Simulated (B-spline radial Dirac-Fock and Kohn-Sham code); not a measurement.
Scattering functions of Hf³⁸⁺

System: Hf³⁸⁺ in the configuration [Ar] 3d10 4s2 4p4.

Method: Dirac-Fock densities. Computed with a radial finite-basis atomic code. f₀ is the Fourier transform of the spherical electron density, S the Waller-Hartree incoherent function, and s = sin θ/λ.

```
s (Å⁻¹)      f₀       S
      0  34.000   0.000
   0.09  33.878   0.126
   0.11  33.817   0.187
   0.13  33.746   0.260
   0.16  33.616   0.392
   0.19  33.461   0.548
   0.22  33.281   0.728
   0.27  32.929   1.076
   0.32  32.514   1.478
   0.38  31.941   2.023
   0.45  31.181   2.723
   0.53  30.213   3.585
   0.63  28.891   4.711
   0.75  27.204   6.073
   0.89  25.198   7.612
   1.06  22.838   9.357
   1.26  20.306  11.217
   1.49  17.793  13.115
   1.77  15.253  15.134
   2.11  12.723  17.258
    2.5  10.348  19.380
   2.98   8.108  21.628
   3.54   6.402  23.794
```

f₀ starts at the number of electrons, 34, and has fallen to half at s ≈ 1.58 Å⁻¹. The sum of ⟨r²⟩ over the electrons is 2.058 bohr².
